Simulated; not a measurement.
`O=C1OC[Se]1` at its PBE0-D4/def2-TZVP geometry, where that method's forces vanish. Charge 0, multiplicity 1.

```xyz
7

O     1.8374   -1.4970   -0.3715
C     0.9157   -0.7694   -0.2978
O     0.4295   -0.1630    0.8091
C    -0.6738    0.5791    0.2807
Se   -0.3766   -0.0327   -1.5508
H    -0.5207    1.6473    0.4179
H    -1.6114    0.2357    0.7124
```

(1) What forces (eV/Å) does PBE-D4/def2-TZVPP give on these atoms in the Gaussian-basis code of the program? (An estimate is asked.)

## Answers

(1) The calculation gave: 
```
O1   1.097 -0.864 -0.086
C2  -0.518  0.352 -0.219
O3   0.178  0.047  0.879
C4  -0.266  0.197 -0.043
Se5 -0.297  0.095 -0.647
H6   0.020  0.239  0.026
H7  -0.214 -0.065  0.090
```

Wall-clock times of runs on this molecule (7 atoms): PBE-D4/def2-TZVPP single point, 1.4 s; PBE0-D4/def2-TZVP vibrational analysis, 74 s. They ran on 4 threads of virtual AMD Turin. The hosts were shared, and the program was a development build.
